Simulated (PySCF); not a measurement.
These are PBE-D3(BJ)/def2-TZVP // PBE-D3(BJ)/def2-SVP run with PySCF values and carry that method's errors. Isolated molecules, 0 K electronic values unless said otherwise. One relaxed conformer stands for a flexible species; it need not be the lowest. 

Reference species: [Zn(CH3)(OCH3)] (neutral, multiplicity 1).

```
Property                                                        Result
------------------------------------------------------------  --------
mean distance from the central atom to its bonded neighbours   1.859 Å
coordination number                                                  2
LUMO                                                          -1.13 eV
```

After one change: the mean distance from the central atom to its bonded neighbours goes up by 0.021 Å; the coordination number is nearly the same; the LUMO rises by 0.36 eV.

**Question.** Which change was made? The new species is one of these.
A. [Zn(CH3)(F)]
B. [Zn(CH3)(N(CH3)2)]
C. [Zn(CH3)(Br)]
D. [Zn(CH3)(SH)]

**Answer.** B, [Zn(CH3)(N(CH3)2)]
